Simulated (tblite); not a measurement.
Compound: C₅H₉NO.
Numbering: `[CH2:1]=[CH:2][CH2:3][N:4]([CH3:5])[CH:6]=[O:7]` (hydrogens: H8, H9 on C1; H10 on C2; H11, H12 on C3; H13, H14, H15 on C5; H16 on C6)

Computed with GFN2-xTB (tblite), gas phase: nudged elastic band of 9 images (0 to 8), spring 0.2 eV/Å², climbing image at the end, force threshold 0.05 eV/Å. The top image wasn't refined or checked by frequencies; at this threshold it can lie a kcal/mol or more above the true saddle point of the method.

The band describes a rotation about C3–N4 (sp3 carbon bound to nitrogen, amide nitrogen), followed by the dihedral C2–C3–N4–C6, from the optimised start (112°) to a second optimised geometry at -108°.

Question: How does the energy change from image to image?

Answer: 
| image | dihedral (°) | E (eV) | C3–N4 (Å) | C2···C6 (Å) | largest true force (eV/Å) |
| --- | --- | --- | --- | --- | --- |
| 0 | 112 | 0.000 | 1.452 | 3.42 | 0.01 |
| 1 | 131 | 0.018 | 1.453 | 3.54 | 0.03 |
| 2 | 149 | 0.067 | 1.457 | 3.63 | 0.05 |
| 3 | 167 | 0.119 | 1.462 | 3.68 | 0.05 |
| 4 | -177 | 0.143 | 1.464 | 3.70 | 0.04 |
| 5 | -161 | 0.129 | 1.462 | 3.68 | 0.04 |
| 6 | -144 | 0.096 | 1.458 | 3.63 | 0.04 |
| 7 | -126 | 0.068 | 1.455 | 3.53 | 0.03 |
| 8 | -108 | 0.047 | 1.455 | 3.39 | 0.01 |

Barriers of this band. The top is image 4 at -177°: 0.143 eV forward and 0.096 eV back; the end lies 0.047 eV above the start. The central bond is 0.012 Å longer at the top than at the start.

Other torsions move too; by image: C1–C2–C3–N4 (126, 126, 125, 124, 123, 122, 122, 124, 105°).

Question: What rate follows at 200 K for crossing this barrier forward?

Answer: Taking the electronic barrier for the free energy of activation (no zero-point or entropy terms, transmission 1), rate = (kT/h)·exp(−ΔE/kT) ≈ 1 × 10^9 s⁻¹, whose inverse is 9 × 10^-10 s. An error of 1 kcal/mol in the barrier changes this by a factor of 12, and the method and the loose band can each miss by that much or more.

Question: How would the two end points share their population at 200 K, from these energies alone?

Answer: exp(−ΔE/kT) with ΔE = 0.047 eV gives 0.065 for the higher one (end) against 1 for the lower, without vibrational, rotational or degeneracy terms. GFN2-xTB can put conformers this close in the wrong order.

Question: How long is the path, and how are the images spaced?

Answer: Cartesian distances between aligned neighbours (all atoms, Å): 0.86, 0.87, 0.87, 0.88, 0.88, 0.88, 0.93, 0.99; the sum is 7.16 Å, and the top lies 49 % of the way along.

The cost below is that of the whole band run. Time: 2.6 s wall. Hardware: one thread of an x86-64 server (shared host).
